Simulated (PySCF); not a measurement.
These compounds are isomers of formula C$_{6}$H$_{7}$P$_{3}$.

A. SMILES c1pcpc(C2CC2)p1
B. SMILES C=Cc1pcpc(C)p1
C. `c1ccc(-p2[pH][pH]2)cc1`

Spectrum 1. 13C{1H} NMR (computed): δ 214.7 (C), 208.4 (C), 189.2 (CH), 151.3 (CH), 119.9 (CH2), 31.7 (CH3).

Spectrum 2. 13C{1H} NMR (computed): δ 144.1 (C), 141.6 (CH), 134.1 (CH), 133.2 (CH).

Spectrum 3. 13C{1H} NMR (computed): δ 223.5 (C), 187.6 (CH), 31.7 (CH), 29.0 (CH2).

Level of theory: GFN2-xTB structure, shielding tensors at PBE0/pcSseg-1 (GIAO), in PySCF (no solvent model, fast rotation and ring inversion assumed for equivalent nuclei, single conformer, relativity neglected).

Scale: TMS for 13C (σref 186.93) (reference shieldings calculated alike). Splittings of carbon signals by F and P are missing where no couplings were computed. Shifts are as computed. Against solution values, carbons near 30 ppm lie about +3 ppm off and those near 130 ppm about +5 ppm. Of 1211 compounds with measured shifts, 218 miss one by over three times the rms of a fit or turn the order of signals round; such compounds aren't used in these exercises.

**Question.** Match each spectrum to its structure.

**Answer.** 1–B, 2–C, 3–A.

- Spectrum 1 (B): 6 13C signals; δC 151.3 is an alkene CH; δC 119.9 is a terminal =CH2 carbon.
- Spectrum 2 (C): 4 13C signals; δC 134.1 is an aromatic CH; δC 133.2 is an aromatic CH.
- Spectrum 3 (A): 4 13C signals; δC 31.7 is a three-membered-ring carbon; δC 29.0 is a three-membered-ring carbon.

Time and hardware: 3 timed runs behind this (PBE0/pcSseg-1 NMR shielding; inputs of 16 atoms) took 50 s to 1.8 min of wall time each, on one thread of Arm Neoverse V1 or Intel Xeon Platinum 8488C (where recorded). Some hosts were shared with other jobs.
